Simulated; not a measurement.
Valence configurations of Db I (all share [Rn]). All-electron calculation, Dirac Kohn-Sham, PBEsol, spin-unpolarised, spherical densities, finite nucleus; open shells fill j = l - 1/2 first; Fermi nuclear charge, rms radius 5.96 fm (estimated from 0.836 A^(1/3) + 0.57 fm). Program: a radial shooting solver on a logarithmic mesh with Libxc functionals. Energies are relative to 5f14 6d3 7s2; eigenvalues in eV.

| valence | E (eV) | e(5f5/2) | e(5f7/2) | e(6d3/2) | e(6d5/2) | e(7p1/2) |
|---|---|---|---|---|---|---|
| 5f14 6d3 7s2 | 0.000 | -24.050 | -20.720 | -3.250 | - | - |
| 5f14 6d3 7s1 7p1 | 4.228 | -25.243 | -21.912 | -4.194 | - | -2.577 |
| 5f14 6d1 7s2 7p2 | 4.353 | -29.444 | -26.102 | -6.745 | - | -3.583 |
| 5f14 6d2 7s1 7p2 | 6.291 | -27.811 | -24.475 | -5.846 | - | -3.319 |
| 5f14 6d5 | 7.161 | -22.467 | -19.139 | -2.481 | -1.540 | - |
| 5f14 6d3 7p2 | 8.604 | -26.359 | -23.026 | -5.057 | - | -3.092 |
| 5f13 6d4 7s2 | 19.464 | -29.052 | -25.603 | -4.133 | - | - |
| 5f13 6d3 7s2 7p1 | 22.058 | -31.832 | -28.378 | -6.013 | - | -2.906 |
| 5f13 6d3 7s1 7p2 | 26.897 | -32.969 | -29.514 | -6.917 | - | -3.430 |
| 5f12 6d4 7s2 7p1 | 46.454 | -37.043 | -33.471 | -7.033 | - | -2.980 |

NIST lists [Rn] 5f14 6d3 7s2 as the ground configuration; this level of theory agrees among the configurations tried. The energies are those of spherical spin-averaged densities, not of single terms.

Cost: 10 timed runs behind this took 0.29 to 0.3 s of wall time each (median 0.3 s), on one thread (processor not recorded).
